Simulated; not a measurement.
Someone proposes this structure and relaxes it. S2Si3, start arrangement: planar ring, atoms in the order Si-S-Si-S-Si.

```xyz
5

Si     1.8971     0.0000     0.0000
S      0.5862     1.8042     0.0000
Si    -1.5348     1.1151     0.0000
S     -1.5348    -1.1151     0.0000
Si     0.5862    -1.8042     0.0000
```
Charge 0, spin multiplicity 1.

### Question
Where does a relaxation with PBE-D3(BJ)/def2-TZVP, restricted as run take it?

### Answer
After 6 energy evaluations the energy has fallen by 5.95 kcal/mol and the network of the start is kept, and the end is planar, 5 bonds (2 S with 2 neighbours, 3 Si with 2 neighbours). The end point (C2v): saddle of order 1 or more (45i, 30i cm⁻¹; values under 40i may be noise). The lowest imaginary mode moves mainly Si1, Si5, S2, S4. The symmetry of the start probably held the run here.
Followed downhill from there, the structure relaxes by a further 6.78 kcal/mol and now the atoms rearrange to a network that is planar, 6 bonds (1 S with 2 neighbours, 1 S with 3 neighbours, 2 Si with 2 neighbours, 1 Si with 3 neighbours). Newly counted as bonds: S2–Si5 (3.60 → 2.40 Å). The end point (Cs): minimum.

Final geometry:
```xyz
5

Si     2.3790    -0.0605     0.0000
S      0.5146     1.3413     0.0000
Si    -1.6551     1.0057     0.0000
S     -1.6594    -1.2063     0.0000
Si     0.4355    -1.0599     0.0000
```

Another start of this set ends 30.6 kcal/mol lower at this level (three-dimensional, each S bonded to all three Si; C2v). The multiplicity was held at 1; other spin states were not compared, and one may lie lower. Bonds are judged by distance (1.2 times the sum of covalent radii, 1.32 for bridging hydrogen, 1.5 where pieces are held stiffly; atoms across a flat four-ring of two O, N, S or halogen bridges, and doubly bridged s-block atoms, are not joined).
